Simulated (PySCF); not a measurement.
# Two-component Hartree-Fock for Rf⁶⁹⁺ (rutherfordium, charge +69)

Start: [Ar] 3d10 4s2 4p5; 4p1/2 filled at m_j = -1/2, +1/2; 4p3/2 filled at m_j = -1/2, +1/2, +3/2. Calculated with PySCF 2.14 in an even-tempered Gaussian basis (15 s from 14 bohr⁻², ratio 2.8; 14 p from 18 bohr⁻², ratio 2.8; 9 d from 32 bohr⁻², ratio 2.8; 4 f from 77 bohr⁻², ratio 3): generalised Hartree-Fock with the X2C-1e Hamiltonian and a Gaussian nucleus; spin-orbit coupling (SO) screened by Boettger's factors.

```csv
spinor shell,electrons,"ε, screened SO (eV)",weight of nominal j (screened SO),"rms radius, screened SO (bohr)"
1s1/2,2,-162301.2,1.000,0.0125
2s1/2,2,-35672.7,1.000,0.0507
2p1/2,2,-34691.7,1.000,0.0419
2p3/2,4,-27496.2,1.000,0.0531
3s1/2,2,-12558.1,1.000,0.129
3p1/2,2,-12126.0,1.000,0.121
3p3/2,4,-10330.7,1.000,0.142
3d3/2,4,-9700.7,1.000,0.122
4s1/2,2,-5989.3,1.000,0.270
4p1/2,2,-5806.4,1.000,0.261
4p3/2,3,-5202.9,1.000,0.286
```

(1) Where does 3d5/2 lie, and what is the 3d spin-orbit splitting (screened SO)?

| quantity | screened SO |
| --- | --- |
| E (hartree) | -34360.57714 |
| M_J | 3/2 |
| ⟨J²⟩ | 3.750 |
| ⟨L²⟩ | 2.334 |
| ⟨S²⟩ | 1.085 |

Each row is a mean over spinors that exchange with the open shell spreads, by up to 19.635 eV (4s1/2).

Breit and QED terms are absent; they matter most for the inner s and p1/2 levels.

Densities and radii are taken from the X2C orbitals without a picture-change correction, which distorts them close to the nucleus.

## Answers

(1) At -9362.0 eV, 338.78 eV above 3d3/2.
